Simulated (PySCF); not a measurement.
# Finite-field polarisability of Br- (bromine, charge -1)

[Kr], closed-shell 1S. Calculation: PySCF 2.14, in def2-TZVPPD (7s6p5d1f, 57 functions); the non-relativistic Hamiltonian (point nucleus). Frozen: [Ar] 3d10. Energy changes in a uniform field (μhartree):

```csv
axis,F (au),HF,MP2,CCSD,CCSD(T)
x,0.0023,-102.063,-109.876,-109.074,-111.373
x,0.0046,-408.408,-439.703,-436.503,-445.713
```

Task: Derive α along x at CCSD(T) from the two fields.

Result: With ΔE = −αF²/2 − γF⁴/24, α = −(16 ΔE(F) − ΔE(2F))/(6F²) = 42.10 bohr³.

Task: And the mean polarisability at each level?

Result: HF 38.58, MP2 41.53, CCSD 41.23, CCSD(T) 42.10 bohr³.

The polarisability of an anion needs two sets of diffuse s and p functions; this basis lacks them, so these values show the method and not the converged property.
